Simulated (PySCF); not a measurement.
A PySCF script (with the pyscf-properties extension) for the NMR shieldings of C4H8Al2Cl2O2, on a GFN2-xTB geometry:

```python
import basis_set_exchange as bse
import numpy as np
from pyscf import gto, dft
from pyscf.prop import nmr

atoms = """
O    -4.250990   -0.203509   -1.118764
C    -3.335439   -0.918242   -0.824771
C    -2.076680   -0.504444   -0.122634
C    -2.016856    0.947283    0.231288
C    -0.893003    1.524715    0.634395
O     0.262545    0.841781    0.778459
Al    1.497501   -0.242981    0.869221
Cl    2.325137   -0.875568   -1.097335
Al    4.245732   -0.014569   -0.569757
Cl    3.428311    0.671075    1.346305
H    -3.344551   -1.997455   -1.085638
H    -1.947202   -1.130014    0.768097
H    -1.234082   -0.757177   -0.776442
H    -2.925443    1.518172    0.131427
H    -0.823435    2.577694    0.876868
H     1.326159   -1.504205    1.687386
H     4.505958    1.227560   -1.448557
H     5.247578   -1.153800   -0.291206
"""
names = dict.fromkeys(["O", "C", "Al", "Cl", "H"], "pcSseg-1")
basis = {el: gto.basis.parse(bse.get_basis(n, elements=[el], fmt="nwchem")) for el, n in names.items()}
mol = gto.M(atom=atoms, basis=basis, charge=0, verbose=0)
mf = dft.RKS(mol, xc="PBE0")
mf.grids.level = 2
mf.grids.alignment = dft.numint.BLKSIZE   # the property module wants whole blocks of grid points
mf.conv_tol = 1e-9
mf.kernel()

calc = nmr.RKS(mf)   # GIAO
C = mf.mo_coeff
Co = C[:, mf.mo_occ > 0]
resp = mf.gen_response(singlet=True, hermi=2)
def vind(x):   # induced exchange potential for any number of trial vectors
    d = np.einsum("pi,xij,qj->xpq", C, 2 * x.reshape(-1, C.shape[1], Co.shape[1]), Co, optimize=True)
    return np.einsum("xpq,pi,qj->xij", resp(d - d.transpose(0, 2, 1)), C, Co, optimize=True).ravel()
mo1, _ = nmr.rhf.solve_mo1(calc, with_cphf=vind)
sigma = calc.kernel(mo1)
for i, s in enumerate(sigma):   # ppm
    w = np.linalg.eigvalsh((s + s.T) / 2)
    print("%2d %-2s iso %8.1f  s11 %8.1f  s22 %8.1f  s33 %8.1f" % (i, mol.atom_pure_symbol(i), w.mean(), *w))
```

Question: What are the results?

Answer: 
```
 0 O  iso   -348.2  s11   -970.9  s22   -456.8  s33    383.0
 1 C  iso    -14.4  s11   -112.1  s22    -28.6  s33     97.6
 2 C  iso    142.4  s11    106.3  s22    144.8  s33    175.9
 3 C  iso     80.9  s11    -26.8  s22    104.4  s33    165.1
 4 C  iso     37.4  s11    -65.2  s22     76.1  s33    101.2
 5 O  iso    197.4  s11    140.1  s22    163.7  s33    288.2
 6 Al iso    481.4  s11    436.1  s22    462.4  s33    545.7
 7 Cl iso    898.5  s11    806.1  s22    881.0  s33   1008.4
 8 Al iso    415.7  s11    359.7  s22    379.4  s33    508.1
 9 Cl iso    900.8  s11    811.1  s22    882.9  s33   1008.4
10 H  iso     21.6  s11     19.1  s22     20.0  s33     25.7
11 H  iso     28.3  s11     25.9  s22     26.7  s33     32.3
12 H  iso     28.5  s11     24.8  s22     29.4  s33     31.3
13 H  iso     25.9  s11     23.2  s22     25.8  s33     28.6
14 H  iso     24.9  s11     20.5  s22     26.5  s33     27.6
15 H  iso     27.6  s11     23.7  s22     25.3  s33     33.8
16 H  iso     27.2  s11     24.0  s22     24.1  s33     33.3
17 H  iso     27.2  s11     23.9  s22     24.2  s33     33.3
```

These numbers come from an equivalent density-fitted implementation of the same equations, which agrees with the script to about 0.01 ppm for H and up to a few tenths of a ppm for heavy atoms, so last digits may differ.

Size and cost of the density-fitted run: 238 basis functions, 100 s wall time on 1 thread of an Arm Neoverse N1, shared host; peak memory 1.1 GiB.
